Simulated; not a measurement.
Results of a calculation; reference values are marked as such.
Bi4+, 79 electrons, occupied as [Kr] 4d10 4f14 5s2 5p5 5d10 6s1 5f1 (not the ground configuration). Level of theory: scalar-relativistic Kohn-Sham, XLYP, spin-polarised, spherical densities, finite nucleus; open shells are filled with parallel spins first (spin-orbit coupling, left out, can overturn this in heavy ions); Fermi nuclear charge, rms radius 5.5211 fm (a radial shooting solver on a logarithmic mesh with Libxc functionals).

Local quantities along the radius. ELF = 1/(1 + alpha^2) is the electron localisation function; alpha = (tau - tau_W)/tau_unif compares the Pauli kinetic energy density with that of the uniform gas (summed over spins); 4 pi r^2 rho is in e/bohr. tau is taken from the large components.

r (bohr)     ELF    alpha  4 pi r^2 rho
0.0009523  1.000  0.02198         12.24
0.001109   0.999  0.02301         15.20
0.001291   0.999  0.02429         18.78
0.001502   0.999  0.02590         23.09
0.001749   0.999  0.02792         28.22
0.002036   0.999  0.03047         34.26
0.002371   0.999  0.03373         41.25
0.00276    0.999  0.03794         49.20
0.003187   0.998  0.04312         57.58
0.00371    0.997  0.05036         67.16
0.004319   0.996  0.06017         77.22
0.005029   0.995  0.07377         87.35
0.005854   0.991  0.09310         96.96
0.006815   0.986   0.1213         105.4
0.007934   0.974   0.1635         111.8
0.009236   0.950   0.2283         115.6
0.01075    0.902   0.3291         116.4
0.01252    0.809   0.4854         114.3
0.01457    0.661   0.7162         110.1
0.01696    0.493    1.015         105.6
0.01975    0.372    1.300         103.0
0.02299    0.333    1.414         104.8
0.02677    0.380    1.277         112.4
0.03116    0.497    1.005         125.3
0.03628    0.632   0.7629         140.7
0.04223    0.721   0.6222         153.3
0.04916    0.740   0.5923         158.0
0.05723    0.681   0.6851         152.4
0.06663    0.538   0.9268         139.4
0.07695    0.395    1.237         127.6
0.08958    0.352    1.356         124.0
0.1043     0.451    1.103         132.0
0.1214     0.614   0.7926         144.5
0.1413     0.707   0.6434         147.8
0.1645     0.676   0.6921         133.8
0.1915     0.494    1.011         108.4
0.223      0.307    1.504         88.31
0.2596     0.336    1.407         85.45
0.3022     0.546   0.9111         94.97
0.3518     0.696   0.6603         100.3
0.4096     0.709   0.6414         90.04
0.4768     0.599   0.8174         67.93
0.5551     0.405    1.211         46.14
0.6462     0.305    1.509         32.90
0.7523     0.403    1.218         27.55
0.8758     0.582   0.8476         24.81
1.02       0.651   0.7315         20.92
1.187      0.608   0.8032         15.62
1.382      0.498    1.004         10.35
1.609      0.370    1.306         6.215
1.858      0.265    1.667         3.585
2.163      0.171    2.198         1.908
2.518      0.092    3.146        0.9853
2.931      0.041    4.866        0.5033
3.412      0.017    7.549        0.2545
3.972      0.007    11.59        0.1221
4.625      0.003    18.75       0.05141
5.384      0.001    34.55       0.01753
6.267      0.000    78.16      0.004398
7.296      0.000    228.8     0.0007524

On this mesh the ELF has minima near r = 0.023, 0.090, 0.22, 0.65 bohr, which separate the shells, and maxima near 0.049 (0.74), 0.14 (0.71), 0.41 (0.71), 1.0 (0.65).

Timing: the calculation behind this needed 0.4 s (wall time) on one thread (processor not recorded).
